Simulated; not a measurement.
Results of a calculation; reference values are marked as such.
Task: Isoelectronic series with 40 electrons, each ion in its NIST ground configuration. Code: a radial shooting solver on a logarithmic mesh with Libxc functionals. Model: Dirac Kohn-Sham, PBE, spin-unpolarised, spherical densities, point nucleus; open shells fill j = l - 1/2 first. Total energies (hartree) and mean radii <r> (bohr) (* marks an orbital that is empty in some or all of the ions):

ion,configuration,E (hartree),4d5/2*,4d3/2,4p3/2,4p1/2,4s1/2
Au39+,[Kr] 4d4,-18120.6171,0.3884,0.3819,0.3926,0.3695,0.3726
Ac49+,[Kr] 4d4,-24089.5317,0.3256,0.3186,0.3314,0.3060,0.3105
Pu54+,[Kr] 4d4,-27504.4432,0.3012,0.2940,0.3072,0.2804,0.2852
Es59+,[Kr] 4d4,-31245.5615,0.2802,0.2728,0.2861,0.2577,0.2627
Rf64+,[Kr] 4d4,-35354.3007,0.2619,0.2542,0.2675,0.2373,0.2425
Mt69+,[Kr] 4d4,-39887.8141,0.2459,0.2378,0.2510,0.2188,0.2240

Estimate the row of Po44+ ([Kr] 4d4).

Result: E (hartree) -20969.6465; 4d5/2* 0.3542; 4d3/2 0.3475; 4p3/2 0.3595; 4p1/2 0.3354; 4s1/2 0.3393.

Timing: 7 timed runs behind this took 0.11 to 0.12 s of wall time each (median 0.12 s), on one thread (processor not recorded).
